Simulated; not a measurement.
Consider the formal exchange of groups at a Te–Ge bond: `[GeH3][TeH]` + `C=C=O` → `O=C=C[TeH]` + GeH₄.

Calculated with an electronic-structure code (gas phase, PBE0-D4/def2-TZVP geometries, no zero-point term in ΔE). CCSD(T)/CBS adds triple-zeta CCSD(T) − MP2 to the extrapolated MP2 energy (def2 sets, frozen cores). This one scheme is used for every species. def2 core potentials past Kr. For Ge, Te outer-core shells are correlated without core-valence functions, which leaves a few kJ/mol of doubt a bond. Scalar relativity is left out up to krypton.

`[GeH3][TeH]`:

```xyz
6

Ge   -0.228   -0.397    0.484
Te    1.517    0.714   -1.020
H    -1.206   -1.238   -0.350
H     0.572   -1.301    1.430
H    -1.000    0.659    1.287
H     0.346    1.563   -1.830
```

`C=C=O`:

Cartesian coordinates in Å:
```
C 0.262 0.465 0.090
C -0.371 -0.657 -0.126
O -0.931 -1.651 -0.318
H 1.026 0.787 -0.604
H 0.014 1.057 0.958
```

`O=C=C[TeH]`:

```xyz
6

O     1.053    1.548   -1.369
C     0.807    0.713   -0.609
C     0.500   -0.219    0.256
Te   -1.375   -0.031    1.149
H     1.193   -1.006    0.511
H    -2.178   -1.004    0.062
```

GeH₄:

```xyz
5

Ge    0.000    0.000    0.000
H     0.461   -1.151   -0.903
H    -0.954    0.912   -0.782
H     1.219    0.810    0.460
H    -0.727   -0.570    1.225
```

```
      species  CCSD/def2-SVP energy (Eh)
`[GeH3][TeH]`                -2344.81816
      `C=C=O`                 -152.05960
 `O=C=C[TeH]`                 -419.16344
         GeH₄                -2077.68017
```

**Question.** Work out ΔE.

**Answer.** ΔE = (-419.16344) + (-2077.68017) − (-2344.81816) − (-152.05960) = 0.03415 Eh = +0.93 eV. CCSD(T)/CBS gives +0.88 eV.

Largest T1 diagnostic among the species: 0.016.

From PBE to PBE0 (25 % exact exchange), in def2-TZVPP and without D4, ΔE moves by +0.05 eV. Leaving LDA and LC-ωPBE aside and taking each functional with its dispersion term where it has one, the values, not all of them listed here, spread over 0.17 eV, from B97M-V to BHLYP-D4.

Wall times of runs on species here (5 to 6 atoms): PBE0-D4/def2-TZVPP single point (4 runs), 0.7 to 2.2 s each; BHLYP-D4/def2-TZVPP single point (4 runs), 0.75 to 2.5 s each; LC-wPBE/def2-TZVPP single point, 1.9 s; B97M-V/def2-TZVPP single point (4 runs), 2.3 to 7 s each; CCSD(T)/def2-TZVPP single point (4 runs), 2.8 to 55 s each; PBE0-D4/def2-TZVP vibrational analysis (4 runs), 17 to 63 s each. They ran on 2 threads of Arm Neoverse V2 (where recorded). Some hosts were shared, so the times are rough. The program was a development build.
